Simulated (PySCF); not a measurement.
Species: Ti(C5H4Me)I3, C6H7I3Ti (singlet state).
SMILES: `C[c-]12->[Ti+]345([I])([I])([I])<-[cH]([cH]->3[cH]->41)[cH]->52`

The closed-shell ground state was solved at several levels (PySCF, density fitting, gas phase). Isolated species at its PBE0-D3(BJ)/def2-SVP geometry, gas phase. Atoms past krypton carry effective core potentials; spin–orbit coupling is left out.

| level | basis functions | HOMO (eV) | LUMO (eV) | gap (eV) | dipole (D) |
| --- | --- | --- | --- | --- | --- |
| PBE0/def2-SVPD | 315 | -6.97 | -3.15 | 3.82 | 4.53 |
| PBE0/pcSseg-1 (pcSseg-2 on Ti, def2-TZVP on I) | 360 | -6.97 | -3.09 | 3.88 | 4.44 |
| B3LYP/pcSseg-1 (pcSseg-2 on Ti, def2-TZVP on I) | 360 | -6.74 | -3.27 | 3.47 | 4.38 |

(1) What might PBE/pcSseg-1 (pcSseg-2 on Ti, def2-TZVP on I) (360 basis functions) give for the same quantities?

(2) Over all these levels, which gives the widest orbital gap and which the narrowest?

(3) In the pcSseg-1 (pcSseg-2 on Ti, def2-TZVP on I) basis, how does the gap go with the fixed share of exact exchange?

(4) How far do the dipole and the HOMO energy spread over the levels?

## Answers

(1) HOMO -5.97 eV, LUMO -3.84 eV, gap 2.13 eV, dipole 3.90 D.

(2) PBE0/pcSseg-1 (pcSseg-2 on Ti, def2-TZVP on I) (global hybrid, 25 % exact exchange) has the widest, 3.88 eV, and PBE/pcSseg-1 (pcSseg-2 on Ti, def2-TZVP on I) (GGA) the narrowest, 2.13 eV. The two share the basis. From the narrowest to the widest the HOMO moves by -1.00 eV and the LUMO by +0.75 eV.

(3) PBE (0 %) 2.13 eV; B3LYP (20 %) 3.47 eV; PBE0 (25 %) 3.88 eV. Each rise in the share widens the gap here.

(4) The dipole runs from 3.90 to 4.53 D (mean 4.31 D) and the HOMO from -6.97 to -5.97 eV.

Time and hardware: 4 timed runs behind this (inputs of 17 atoms) took 60 s to 2.9 min of wall time each, on 2 threads of AMD EPYC 9R45. Among them: TDDFT PBE0/def2-SVPD, 2.4 min. The hosts were shared, so the times are rough.
